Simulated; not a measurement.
Reactions of CH$_{4}$Cl$_{2}$Si, SMILES `ClC[SiH2]Cl`.

Program: an electronic-structure code. Geometries: PBE0-D4/def2-TZVP. ΔE: electronic, gas phase. CCSD(T)/CBS is the MP2 limit (def2-TZVPP, def2-QZVPP) plus CCSD(T) − MP2 in def2-TZVPP, frozen cores. This one scheme is used for every species, atoms too. No spin–orbit coupling; open shells (•) take unrestricted orbitals. Spin–orbit coupling would lower the free atoms: a little for C, Cl, Si. Each species was taken in one conformer, which may not be the lowest.

```tsv
reaction	HF/CBS(def2) (kJ/mol)	CCSD(T)/CBS(def2) (kJ/mol)
`ClC[SiH2]Cl` + NH₃ → `N[SiH2]CCl` + HCl	48	49
`ClC[SiH2]Cl` + `NC[SiH3]` → `[SiH3]CN[SiH2]Cl` + `CCl`	-78	-70
`ClC[SiH2]Cl` + `[SiH3]S` → `[SiH3]SC[SiH2]Cl` + HCl	4	-15
`ClC[SiH2]Cl` + `BC(O)[SiH2]C` → `C[SiH](Cl)CCl` + `BC(O)[SiH3]`	-3	-8
`ClC[SiH2]Cl` → `[CH2][SiH2]Cl`• + Cl•	199	351
`ClC[SiH2]Cl` + CH₃OH → `OC[SiH2]CCl` + HCl	136	114
`ClC[SiH2]Cl` + `CCNCF` → `CCN[SiH2]Cl` + `FCCCl`	-77	-68
`ClC[SiH2]Cl` + H₂O → `O[SiH2]CCl` + HCl	-2	7
`ClC[SiH2]Cl` + `CCO` → `OCCCCl` + `[SiH3]Cl`	26	30
`ClC[SiH2]Cl` → C• + 2 Cl• + 4 H• + Si•	1949	2599
```

Largest T1 diagnostic: 0.013, for `BC(O)[SiH3]`.

Wall times of runs on species here: CCSD(T)/def2-TZVPP single point (23 runs), 0.25 s to 7.9 min each. They ran on 2 to 4 threads of various AMD EPYC, Arm Neoverse and Intel Xeon processors (where recorded), plus one NVIDIA H100 GPU for one of the runs. Some shared hosts and GPUs; development build.
